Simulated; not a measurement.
How the barrier moves along a series

Ligand exchange through a proton shuttle: in every member these bonds form or tighten: F–H, H–H, O–Si; these break or loosen: F–H, H–O, H–Si. Only the spectator groups change.

Gas-phase electronic energies, without zero-point energy, by CCSD(T) at an estimated basis limit (MP2 extrapolated from triple and quadruple zeta, plus CCSD(T) − MP2 in triple zeta); the program, def2-TZVPP and QZVPP, frozen cores, on PBE0-D4/def2-TZVP structures. Extrapolation: Hartree–Fock as exp(−7.88 √X), correlation as X^−2.97. All energies, in kcal/mol, count from the separated reactants, without counterpoise correction; the start and end structures are the complexes reached by relaxing down from the saddle, and deeper ones may exist. Brackets give SMILES, or, where every atom is bracketed, only which atoms are joined. Steps whose reference was doubtful or whose search ended elsewhere are left out.

| reactants | products | start structure | saddle | end structure | saddle by PBE-D4/TZ |
| --- | --- | --- | --- | --- | --- |
| SiH₃Cl ([SiH3][Cl]) + H₂O + HF | SiH₃ClO ([OH][SiH2][Cl]) + HF + H₂ | -7.64 | 22.65 | -27.19 | 8.52 |
| SiH₄ + H₂O + HF | SiH₄O ([OH][SiH3]) + HF + H₂ | -10.59 | 25.26 | -23.43 | 11.90 |
| SiHCl₃ ([Cl][SiH]([Cl])[Cl]) + H₂O + HF | SiHCl₃O ([OH][Si]([Cl])([Cl])[Cl]) + HF + H₂ | -8.48 | ? | -26.59 | 7.42 |
| SiH₂Cl₂ ([Cl][SiH2][Cl]) + H₂O + HF | SiH₂Cl₂O ([OH][SiH]([Cl])[Cl]) + HF + H₂ | -9.86 | 21.52 | -28.58 | 7.12 |
| CH₆Si ([CH3][SiH3]) + H₂O + HF | CH₆OSi ([CH3][SiH2][OH]) + HF + H₂ | -7.30 | 23.65 | -26.69 | 10.52 |

**Question.** Fit a straight line of the saddle against the PBE-D4 saddle to the 4 complete rows, and use it to predict the missing value.

**Answer.** Means: x̄ = 9.52, ȳ = 23.27. Σ(x − x̄)(y − ȳ) = 9.936 and Σ(x − x̄)² = 13.42, so the slope is 0.740 (correlation 0.99). For x = 7.42: y = 23.27 + 0.740 × (7.42 − (9.52)) = 21.72 kcal/mol. The calculation gives 21.15 kcal/mol, so the line misses by 0.57 kcal/mol.

Above its own start structure that saddle lies 29.63 kcal/mol.

**Question.** How do the PBE-D4 saddles lie against the coupled-cluster estimate?

**Answer.** All lower, by 13.14 to 14.41 kcal/mol.

No T1 diagnostic of these runs exceeds 0.012.

For scale, one of the runs: CCSD(T)/def2-TZVPP, 286 basis functions, launched by `dft run in.yaml --threads 8 --pin off --events-out ev --progress --plain --max-ram 19148MiB`. Time: 4.3 min of wall clock on 8 CPU threads of an Arm Neoverse V1; the host was shared. Peak host memory: 8.3 GiB.
